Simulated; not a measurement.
Start from `FCOBO[SiH3]` and change one atom or group to get `FBOCF`.

PBE0-D4/def2-TZVP geometries, multiplicity 1. Each molecule was computed in one conformer, which needn't be the lowest.

```csv
property,`FCOBO[SiH3]`
HOMO–LUMO gap (PBE/def2-TZVPP) / eV,6.77
zero-point energy (PBE0-D4/def2-TZVP) / kJ/mol,208.9
HOMO–LUMO gap (PBE0/def2-TZVPP) / eV,9.31
HOMO energy (PBE0/def2-TZVPP) / eV,-9.13
HOMO–LUMO gap (B3LYP/def2-TZVPP) / eV,8.84
size of the dipole moment (ωB97M-V/def2-TZVPP) / D,1.49
```

Q: Give the same properties after the change, and the shifts. (Best estimate.)

A: Computed: 
```json
{"property": "HOMO–LUMO gap (PBE/def2-TZVPP) / eV", "`FBOCF`": "6.91", "shift": "0.14"}
{"property": "zero-point energy (PBE0-D4/def2-TZVP) / kJ/mol", "`FBOCF`": "136.1", "shift": "-72.8"}
{"property": "HOMO–LUMO gap (PBE0/def2-TZVPP) / eV", "`FBOCF`": "9.63", "shift": "0.32"}
{"property": "HOMO energy (PBE0/def2-TZVPP) / eV", "`FBOCF`": "-9.67", "shift": "-0.54"}
{"property": "HOMO–LUMO gap (B3LYP/def2-TZVPP) / eV", "`FBOCF`": "9.12", "shift": "0.28"}
{"property": "size of the dipole moment (ωB97M-V/def2-TZVPP) / D", "`FBOCF`": "2.20", "shift": "0.71"}
```

With PBE0 the HOMO falls by 0.54 eV and the LUMO falls by 0.23 eV, so the gap widens by about 0.31 eV. PBE moves the HOMO by -0.38 eV and ωB97M-V by -0.63 eV. The zero-point energy changes by -72.8 kJ/mol with -12 modes. Dipoles are sizes alone; their direction can turn.

B3LYP here is the variant with VWN-RPA as its local correlation; programs differ in this.

Positive LUMOs are unbound, so they and the gaps depend on the basis.

Wall-clock times of runs on species here (8 to 12 atoms): PBE0-D4/def2-TZVPP single point (2 runs), 3.6 to 4.8 s each; B97M-V/def2-TZVPP single point (2 runs), 5.5 to 17 s each; wB97M-V/def2-TZVPP single point (2 runs), 14 to 18 s each; PBE0-D4/def2-TZVP relaxation (2 runs), 43 to 45 s each; PBE0-D4/def2-TZVP vibrational analysis (2 runs), 2.3 to 2.9 min each. They ran on 2 to 4 threads of Arm Neoverse N1 or Arm Neoverse V1 (where recorded). Some hosts were shared with other jobs. The program was a development build.
